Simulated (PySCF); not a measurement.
The aim was a calculation of C$_{4}$H$_{7}$O (SMILES [CH2]CC(C)=O), doublet, at a GFN2-xTB geometry with CCSD/STO-3G (PySCF).

Input for PySCF:
```python
from pyscf import gto, scf, cc

mol = gto.Mole()
mol.atom = '''
    C    -1.42055904    0.97227624   -0.27106124
    C    -0.91568814   -0.33770568   -0.67872360
    C     0.32999827   -0.33321045    0.22244212
    C     1.55036429    0.27980461   -0.41307696
    O     0.30471634   -0.76323963    1.34950346
    H    -2.01381161    1.06446793    0.61758099
    H    -1.04930845    1.87029015   -0.72700981
    H    -1.57598079   -1.15352340   -0.39106290
    H    -0.63727068   -0.39629349   -1.72902780
    H     2.25861737    0.58183032    0.35481969
    H     2.02304901   -0.47646662   -1.04012550
    H     1.29228233    1.12862385   -1.03868424
'''
mol.basis = 'sto-3g'
mol.verbose = 4
mol.build()

mf = scf.UHF(mol)
mf.kernel()

mycc = cc.CCSD(mf)
mycc.kernel()
print('E(CCSD) = %.10f' % mycc.e_tot)
```

What the program printed (banner, timings and long lists left out):

```
Traceback (most recent call last):
  File "input.py", line 20, in <module>
  File "site-packages/pyscf/gto/mole.py", line 2604, in build
  File "site-packages/pyscf/gto/mole.py", line 2392, in nelec
RuntimeError: Electron number 39 and spin 0 are not consistent
Note mol.spin = 2S = Nalpha - Nbeta, not 2S+1
```

Q: Diagnose this run.

A: spin was left out for an open shell. The program stops before any SCF cycle: `RuntimeError: Electron number 39 and spin 0 are not consistent`. Mend: spin=1.
```diff
 mol.basis = 'sto-3g'
+mol.spin = 1
 mol.build()
```
The mended run converges to -227.77241 Eh.
